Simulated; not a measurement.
Values are calculated unless marked as measured or tabulated.
Cm III, configuration [Xe] 4f14 5d10 5f8.25 6s1.75 6p6 (fractional occupations, a model configuration). Code: a radial shooting solver on a logarithmic mesh with Libxc functionals. Model: Dirac Kohn-Sham, AM05, spin-unpolarised, spherical densities, point nucleus; open shells fill j = l - 1/2 first.

Normalised radial functions P(r) = r R(r) (large component), r in bohr:

r           5d3/2
0.002524   0.0007
0.004047   0.0021
0.006488   0.0062
0.0104     0.0186
0.01668    0.0541
0.02673    0.1435
0.04321    0.3235
0.06927    0.5141
0.111      0.3648
0.178     -0.3761
0.2854    -0.6843
0.4576     0.4897
0.7336     1.3151
1.176      0.6660
1.886      0.1027
3.023      0.0037
4.885      0.0000
7.832      0.0000

5d3/2: eigenvalue -135.28 eV, 2 radial nodes at r = 0.144, 0.392 bohr, <r> = 0.792 bohr, 90 % of the charge inside 1.15 bohr.

Time and hardware: the calculation behind this needed 0.32 s of wall time on one thread (processor not recorded).
